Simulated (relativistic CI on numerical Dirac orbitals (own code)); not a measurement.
Radial Dirac CI calculation of Fl II.

Command:

```sh
python run_levels.py task.json out
```

Input:

```
atom Fl  Z=114  charge=1  electrons=113
nucleus A=290  rms_radius_fm=6.1036
hamiltonian dirac-coulomb  breit=on  qed=on  c_scale=1
orbitals kli  potential=per-configuration
slater_scale 1
correlation none
mixing on
grid step=0.0125 r_max=196.9
scf mixing=0.4 start=green max_iterations=150 tolerance=0.0001 node_fill=0.05
configurations
  [Rn] 5f14 6d10 7s2 7p
  [Rn] 5f14 6d10 7s2 7d
  [Rn] 5f14 6d10 7s2 8s
end
```

Output:

```
SCF 1: [Rn] 5f14 6d10 7s2 7p
 iter      energy (Ha)   residual   last orbital (Ha)
    1    -49663.962631   3.22e+00     -0.72694
    2    -49708.421861   1.51e+00     -0.45579
    3    -49714.335015   5.99e-01     -0.41822
    4    -49715.531958   8.57e-02     -0.42773
    5    -49715.539386   3.10e-02     -0.42159
    6    -49715.545979   1.10e-02     -0.41784
    7    -49715.549257   3.03e-03     -0.41962
    8    -49715.548789   1.67e-04     -0.41915
    9    -49715.548773   9.43e-05     -0.41909
SCF 2: [Rn] 5f14 6d10 7s2 7d
 iter      energy (Ha)   residual   last orbital (Ha)
    1    -49664.223206   3.22e+00     -0.27475
    2    -49708.122747   1.51e+00     -0.21174
    3    -49714.066634   5.97e-01     -0.20167
    4    -49715.255892   7.84e-02     -0.20085
    5    -49715.261774   2.95e-02     -0.19965
    6    -49715.268772   1.04e-02     -0.19878
    7    -49715.271695   2.54e-03     -0.19900
    8    -49715.271266   1.97e-04     -0.19892
    9    -49715.271323   3.09e-05     -0.19891
SCF 3: [Rn] 5f14 6d10 7s2 8s
 iter      energy (Ha)   residual   last orbital (Ha)
    1    -49664.354535   3.22e+00     -0.37254
    2    -49708.188738   1.51e+00     -0.29647
    3    -49714.157381   5.92e-01     -0.28064
    4    -49715.332746   7.96e-02     -0.27951
    5    -49715.338597   2.90e-02     -0.27781
    6    -49715.345234   1.02e-02     -0.27666
    7    -49715.348162   2.62e-03     -0.27701
    8    -49715.347655   4.46e-04     -0.27690
    9    -49715.347761   2.24e-05     -0.27690
orbital energies (Ha): 6s -6.2581  6p1/2 -4.7479  6p3/2 -2.8358  6d3/2 -1.0985  6d5/2 -0.9407  7s -0.9308  7p1/2 -0.6009  7p3/2 -0.4191
configuration averages (Ha): Dirac-Coulomb, Breit, QED
  7p                          -49715.548773   85.676057   60.742568
  7d                          -49715.271323   85.675051   60.742487
  8s                          -49715.347761   85.675282   60.742815
levels: no., configuration, term, J, E (cm-1), weight
   1 7p                     2P*  1/2              0.0  1.00
   2 7p                     2P*  3/2          43053.8  1.00
   3 8s                     2S   1/2          72703.4  1.00
   4 7d                     2D   3/2          88790.6  1.00
   5 7d                     2D   5/2          89734.8  1.00
lowest total energy -49569.260926 Ha
end: converged
```

Against the reference input this run has: SCF tolerance 0.0001. The reference run ends at -49569.260932 Ha with Breit and QED terms.

With so few configurations and no correlation, terms lie too far apart (by 10 to 50 % or more near neutrality), their order can be wrong, and levels of other configurations are missing.
